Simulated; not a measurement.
`O[BH][AlH][F]` + `N=C=O` → `O=C=[N][AlH][F]` + `BO`  (cleavage of the Al–B bond)

Program: an electronic-structure code. Geometries: PBE0-D4/def2-TZVP. ΔE: electronic, gas phase. CCSD(T)/CBS is the MP2 limit (def2-TZVPP, def2-QZVPP) plus CCSD(T) − MP2 in def2-TZVPP, frozen cores. This one scheme is used for every species. DFT in def2-TZVPP. HSE06 is defined as in plane-wave codes. One conformer a species, not always the lowest.

`O[BH][AlH][F]`:

```xyz
7

O     1.291    1.131    0.172
B     0.709   -0.087    0.296
Al   -1.331   -0.297   -0.339
F    -1.607   -1.186   -1.712
H     2.207    1.157    0.468
H     1.373   -0.986    0.758
H    -2.643    0.267    0.357
```

`N=C=O`:

```xyz
4

N    -0.225   -0.731    0.044
C    -0.024    0.425   -0.247
O     0.084    1.513   -0.636
H     0.164   -1.207    0.839
```

`O=C=[N][AlH][F]`:

```xyz
6

O     2.114    1.885   -0.668
C     1.276    1.128   -0.388
N     0.418    0.347   -0.095
Al   -0.860   -0.788    0.301
F    -2.119   -0.911   -0.744
H    -0.830   -1.661    1.594
```

`BO`:

```xyz
5

B    -0.305    0.191   -0.218
O     0.961   -0.071    0.162
H    -0.454    1.029   -1.059
H    -1.228   -0.399    0.277
H     1.026   -0.750    0.838
```

| level | ΔE (kcal/mol) |
| --- | --- |
| PBE | -39.3 |
| HSE06 | -41.8 |

Problem. What does CCSD(T)/CBS give? (An estimate is asked.)

Solution. Computed: -44.6 kcal/mol. The listed levels differ from it by 5.3, 2.8 kcal/mol.

Largest T1 diagnostic among the species: 0.018.

From PBE to PBE0 (25 % exact exchange), in def2-TZVPP and without D4, ΔE moves by −2.5 kcal/mol. At CCSD(T), def2-SVP lies −1.2 kcal/mol from the extrapolated value and def2-TZVPP −0.3 kcal/mol.

CCSD(T)/CBS has its own doubt, a few kJ/mol and more with outer-core shells, so smaller differences from it don't rank the levels.

Wall times of runs on species here (4 to 7 atoms): CCSD(T)/def2-SVP single point (4 runs), 0.3 to 2.8 s each on 2 threads; CCSD(T)/def2-TZVPP single point (4 runs), 2.5 to 43 s each on 2 threads, plus one NVIDIA H100 GPU for one of the runs; PBE0-D4/def2-TZVP relaxation (4 runs), 3.9 s to 2 min each on 2 threads; PBE0-D4/def2-TZVP vibrational analysis (4 runs), 13 to 80 s each on 2 threads. They ran on AMD EPYC 7R13 or Arm Neoverse V1 (where recorded). Some hosts and some GPUs were shared, so the times are rough. The program was a development build.
